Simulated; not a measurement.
Saddle point of CH3BF2O, singlet (BHF₂ ([F][BH][F]) + CH₂O ([CH2][O]) → CH₃BF₂O ([CH3][O][B]([F])[F]); bonds formed: H2–C6; dative contacts that become bonds: B1–O5; bonds broken: B1–H2), PBE0-D4/def2-TZVP structure:

```xyz
8
angstrom
B -0.0966 -0.9574 -0.0319
H 1.0213 -0.4210 -0.2065
F -0.6220 -1.4808 -1.1399
F -0.2113 -1.5972 1.1323
O -1.0905 0.5487 0.2248
C 0.0187 1.0781 0.0521
H 0.3244 1.4625 -0.9343
H 0.6560 1.3671 0.9033
```

Energies are electronic, without zero-point energy. Barriers and step energies count from the start structure reached by relaxing down the imaginary mode; all methods use the PBE0-D4 structures, on which another method's saddle can fall below an end. Program: an electronic-structure code. Basis: def2-TZVPP, with def2-QZVPP for the basis limit. Cores are frozen in the correlated methods. B3LYP uses VWN-RPA correlation. Extrapolation: Hartree–Fock as exp(−7.88 √X), correlation as X^−2.97.

```tsv
method	barrier (eV)	step energy (eV)
SPW92	0.792	-2.302
PBE-D4	?	-2.094
BLYP-D4	1.017	-1.990
r2SCAN-D4	0.911	-2.188
B97M-V	0.986	-2.216
PBE0-D4	?	-2.241
B3LYP-D4	1.059	-2.127
r2SCAN0-D4	0.959	-2.294
BHLYP-D4	1.134	-2.252
CAM-B3LYP-D4	1.113	-2.192
wB97X-V	1.063	-2.153
wB97M-V	1.052	-2.141
B2PLYP	?	-2.117
PBE-QIDH	1.031	-2.270
RPA on PBE	1.152	-1.985
HF	1.268	-2.235
MP2	1.141	-2.148
CCSD	1.181	-2.147
CCSD(T)	1.149	-2.091
```

**Question.** Fill in the withheld barriers. (To be estimated.)

**Answer.** The calculation gives: B2PLYP 1.115; PBE-D4 0.873; PBE0-D4 0.934 eV. Each is the energy of the saddle less that of the start structure, by the same method.

For comparison, the barrier by CCSD(T) at an estimated basis limit (MP2 extrapolated from triple and quadruple zeta, plus CCSD(T) − MP2 in triple zeta) is 1.147 eV.

T1 diagnostic: at most 0.016.

Labels in which every atom is bracketed show which atoms are joined, not bond orders.

For scale, one of the runs: CCSD(T)/def2-TZVPP, 197 basis functions (an equivalent command: `dft run in.yaml --threads 4`). Time: 64 s of wall clock on 4 CPU threads; the host was shared. Peak host memory: 2.6 GiB.
